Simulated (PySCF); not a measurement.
A series of related compounds: `C#CC[P@@H](=S)C#CC`, C6H7PS; `CC#C[P@H](=S)CC(C)=O`, C6H9OPS; `CC#C[P@H](=S)C(C)C`, C6H11PS; SMILES CC#C[P@@H](=S)C(C)(C)C, C7H13PS; SMILES CC#C[P@H](=S)P(C)C, C5H10P2S.

Theoretical values (PySCF 2.14): σ from GIAO-PBE0/pcSseg-1, coordinates at the GFN2-xTB level. Relativity neglected, a single conformation, no solvent model, averaged over atoms made equivalent by symmetry, fast rotation or ring inversion.

Shifts are taken against calculated references (same method and geometry level): $^{33}$S (σ = 503.73 ppm) vs CS2.

**Question.** How does the $^{33}$S shift change along the series?

**Answer.** 
```csv
compound,change,δ (ppm),HOMO–LUMO gap (eV)
C#CC[P@@H](=S)C#CC,tBu replaced by propargyl,-197,6.23
CC#C[P@H](=S)CC(C)=O,tBu replaced by CH2COCH3,-230,5.71
CC#C[P@H](=S)C(C)C,tBu replaced by iPr,-303,6.29
CC#C[P@@H](=S)C(C)(C)C,base,-263,6.24
CC#C[P@H](=S)P(C)C,tBu replaced by PMe2,-236,5.84
```

Run times: 5 timed runs behind this (PBE0/pcSseg-1 NMR shielding; inputs of 15 to 22 atoms) took 27 s to 1.9 min of wall time each (median 82 s), on one thread of Arm Neoverse N1 or Arm Neoverse V1 (where recorded). Some hosts were shared with other jobs.
